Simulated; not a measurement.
Th XII, configuration [Xe] 4f14 5d10 6s1 (the NIST ground configuration). Method: scalar-relativistic Kohn-Sham, exchange-only LDA, spin-polarised, spherical densities, point nucleus; open shells are filled with parallel spins first (spin-orbit coupling, left out, can overturn this in heavy ions); computed with a radial shooting solver on a logarithmic mesh with Libxc functionals.

Normalised radial functions P(r) = r R(r), r in bohr:

r         5p down  5d down    6s up
0.001499   0.0092   0.0001   0.0907
0.001999   0.0146   0.0001   0.1063
0.002645   0.0228   0.0003   0.1214
0.003528   0.0358   0.0007   0.1351
0.004668   0.0550   0.0014   0.1436
0.006225   0.0844   0.0029   0.1428
0.008237   0.1254   0.0060   0.1270
0.01099    0.1827   0.0125   0.0890
0.01454    0.2521   0.0249   0.0267
0.01939    0.3288   0.0491  -0.0604
0.02565    0.3860   0.0912  -0.1511
0.03421    0.3851   0.1625  -0.2133
0.04527    0.2750   0.2632  -0.1942
0.06038    0.0195   0.3853  -0.0573
0.07989   -0.3117   0.4726   0.1541
0.1066    -0.5418   0.4359   0.3035
0.141     -0.4074   0.1884   0.2031
0.188      0.1524  -0.2563  -0.1547
0.2488     0.7096  -0.6323  -0.4227
0.3318     0.6483  -0.5942  -0.2120
0.4391    -0.1698  -0.0192   0.3540
0.5856    -1.1096   0.7828   0.6139
0.7748    -1.3523   1.2187   0.1107
1.033     -0.9006   1.0653  -0.7324
1.367     -0.3576   0.5931  -1.0594
1.824     -0.0746   0.1944  -0.7079
2.413     -0.0077   0.0354  -0.2437
3.218     -0.0003   0.0027  -0.0365
4.258     0.0000   0.0001  -0.0022

5p down: eigenvalue -334.11 eV, 3 radial nodes at r = 0.0614, 0.176, 0.419 bohr, <r> = 0.777 bohr, 90 % of the charge inside 1.10 bohr. 5d down: eigenvalue -232.45 eV, 2 radial nodes at r = 0.161, 0.442 bohr, <r> = 0.902 bohr, 90 % of the charge inside 1.30 bohr. 6s up: eigenvalue -177.10 eV, 5 radial nodes at r = 0.0160, 0.0655, 0.168, 0.371, 0.805 bohr, <r> = 1.39 bohr, 90 % of the charge inside 1.92 bohr.

The run behind this needed 0.34 s of wall time on one thread (processor not recorded).
